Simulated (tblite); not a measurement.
Species: C5H7FO.
Atom-mapped SMILES: `[CH3:1][C:2]1=[CH:3][C@H:4]([F:5])[CH2:6][O:7]1` (hydrogens: H8, H9, H10 on C1; H11 on C3; H12 on C4; H13, H14 on C6)

Computed with GFN2-xTB (tblite), gas phase: Langevin dynamics at 600 K from the optimised GFN2-xTB geometry, time step 0.5 fs, friction 0.01 fs⁻¹, 2000 steps.

Start geometry:
```
atom  x, y, z in Å
C1      2.176   -0.296    0.013
C2      0.704   -0.106   -0.018
C3     -0.022    0.884   -0.537
C4     -1.468    0.627   -0.261
F5     -2.006    1.579    0.601
C6     -1.413   -0.745    0.431
O7     -0.041   -1.093    0.558
H8      2.438   -1.250   -0.441
H9      2.668    0.511   -0.520
H10     2.521   -0.312    1.045
H11     0.337    1.764   -1.028
H12    -2.119    0.652   -1.142
H13    -1.915   -1.523   -0.150
H14    -1.861   -0.692    1.427
```

The statistics below take the 31 frames saved every 25 fs from 250 to 1000 fs; their kinetic temperature (all 3N coordinates) averages 577 K.

Problem. Give the mean, spread and extremes of the bond lengths.

Solution. 
```tsv
bond	start (Å)	mean (Å)	standard deviation (Å)	shortest (Å)	longest (Å)
C1–C2	1.485	1.489	0.046	1.405	1.586
C2=C3	1.333	1.340	0.024	1.298	1.390
C3–C4	1.495	1.503	0.044	1.431	1.633
C4–F5	1.393	1.405	0.049	1.300	1.529
C4–C6	1.538	1.536	0.043	1.449	1.652
C6–O7	1.422	1.439	0.051	1.358	1.528
C2–O7	1.363	1.373	0.040	1.301	1.443
C1–H8	1.088	1.102	0.051	1.021	1.274
C1–H9	1.085	1.094	0.033	1.022	1.164
C1–H10	1.089	1.086	0.040	0.988	1.165
C3–H11	1.070	1.078	0.023	1.039	1.125
C4–H12	1.096	1.101	0.018	1.068	1.147
C6–H13	1.093	1.103	0.043	1.036	1.188
C6–H14	1.093	1.109	0.032	1.045	1.174
```

Problem. Give the same statistics for bond angles, one of each kind among heavy atoms.

Solution. 
```tsv
angle	start (°)	mean (°)	standard deviation (°)	smallest (°)	largest (°)
C1–C2–C3	130.0	129.9	5.4	122.0	139.8
C1–C2–O7	116.1	115.9	5.2	106.7	129.9
C3–C2–O7	113.9	113.5	3.9	107.3	120.2
C2–C3–C4	109.1	108.5	3.1	102.6	116.0
C3–C4–F5	111.7	111.9	4.5	103.8	120.0
C3–C4–C6	101.6	101.8	3.1	94.0	107.1
F5–C4–C6	110.2	110.1	4.2	101.3	119.7
C4–C6–O7	107.0	106.1	4.0	98.4	112.7
C2–O7–C6	108.2	107.7	4.3	99.2	116.2
```

Problem. How widely does the potential energy scatter, against a harmonic estimate?

Solution. Mean 0.92 eV above the start, standard deviation 0.176 eV, range 0.66 to 1.32 eV. For 36 classical harmonic modes at 600 K the canonical values are 36kT/2 = 0.93 eV and kT·√(36/2) = 0.219 eV.

The run is classical and short, so these are rough statistics of one trajectory.

What follows is the cost of the whole dynamics run. The run took 13 s on one thread of an AMD EPYC 7R43, no GPU, shared host, and the process peaked at 0.18 GiB of memory.
